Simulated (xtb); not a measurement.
xtb input:

```bash
xtb mol.xyz --gfn 1 --opt tight --chrg 0 --uhf 1
```
mol.xyz:
```
3

Sr    -0.00000000    -0.00000000    -0.42582728
O      0.00000000     0.00000000     1.69169827
H      0.00000000     0.00000000     2.64785055
```

Problem. What final total energy does it print?

Solution. -5.78385 Eh (GFN1-xTB).
